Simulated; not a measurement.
The berkelium ion Bk2+, configuration [Rn] 5f9 (the NIST ground configuration).

All-electron calculation, scalar-relativistic Kohn-Sham, PBEsol, spin-polarised, spherical densities, finite nucleus; open shells are filled with parallel spins first (spin-orbit coupling, left out, can overturn this in heavy ions); Fermi nuclear charge, rms radius 5.82 fm (estimated from 0.836 A^(1/3) + 0.57 fm). Program: a radial shooting solver on a logarithmic mesh with Libxc functionals.

Energy parts (hartree):
| part | energy |
|---|---|
| total | -32040.0242 |
| kinetic | 38526.3858 |
| electron-nucleus | -81847.7653 |
| Hartree | 11793.5535 |
| exchange-correlation | -512.1982 |

Orbitals (lengths in bohr, moments of r in powers of bohr; <r^-3> diverges for s and p1/2; r(max) is where P^2 peaks):
orbital  occ.  eigenvalue (hartree)      <r>  <r^-3>   <1/r>    r(max)
1s up       1             -4852.031  0.01260       -   135.2  0.007363
1s down     1             -4852.031  0.01260       -   135.2  0.007363
2s up       1             -926.5679  0.05286       -   31.92   0.04445
2s down     1             -926.5670  0.05286       -   31.92   0.04445
2p up       3             -755.2524  0.05000   59670   25.86   0.03858
2p down     3             -755.2515  0.05000   59670   25.86   0.03858
3s up       1             -238.2550   0.1365       -   11.71    0.1263
3s down     1             -238.2332   0.1365       -   11.71    0.1263
3p up       3             -191.2750   0.1420   14780   10.02    0.1303
3p down     3             -191.2521   0.1420   14780   10.02    0.1303
3d up       5             -153.6730   0.1295    1561   9.235    0.1068
3d down     5             -153.6547   0.1295    1561   9.236    0.1068
4s up       1             -62.88781   0.2940       -   5.128    0.2803
4s down     1             -62.87313   0.2940       -   5.127    0.2803
4p up       3             -47.56733   0.3189    3997   4.447    0.3022
4p down     3             -47.55460   0.3189    3996   4.447    0.3022
4d up       5             -33.26439   0.3299   389.0   4.015    0.3047
4d down     5             -33.25025   0.3299   388.9   4.015    0.3048
4f up       7             -18.52456   0.3215   88.88   3.677    0.2618
4f down     7             -18.50303   0.3214   88.88   3.677    0.2619
5s up       1             -14.67387   0.6017       -   2.353    0.5745
5s down     1             -14.60550   0.6007       -   2.359    0.5739
5p up       3              -9.81773   0.6803    1002   2.012    0.6412
5p down     3              -9.73044   0.6790    1009   2.017    0.6402
5d up       5              -5.01447   0.7903   80.94   1.682    0.7183
5d down     5              -4.91122   0.7888   81.57   1.687    0.7166
5f up       7              -0.68890    1.209   8.950   1.109    0.8983
5f down     2              -0.58907    1.247   8.689   1.089    0.8977
6s up       1              -2.55664    1.325       -  0.9989     1.211
6s down     1              -2.46043    1.335       -  0.9903     1.214
6p up       3              -1.42140    1.661   153.7  0.7768     1.466
6p down     3              -1.35124    1.686   146.8  0.7637     1.478

The highest occupied level is 5f down at -16.030 eV. For comparison, the ionisation energy in NIST's Atomic Spectra Database is 21.6 eV (semi-empirical). In exact Kohn-Sham theory the highest level is minus the ionisation energy, but local and semilocal functionals leave it too shallow, through self-interaction and a potential that decays too fast; potentials with the right tail come closer. Spin moment in Bohr magnetons: 5. The spin density at the nucleus is -15.40 e/bohr^3 (1s 0.03, 2s -2.81, 3s -17.02, 4s 14.90, 5s -62.63, 6s 52.12). The electron density at the nucleus is 1.053e+07 e/bohr^3 (large components only). Summed over all electrons, <r^2> = 54.62 bohr^2, which gives a Langevin (diamagnetic) susceptibility term of -43.3 x 10^-6 cm^3/mol. The density falls to 0.001 e/bohr^3 at r = 3.60 bohr.

The run behind this took 0.37 s of wall time on one thread (processor not recorded).
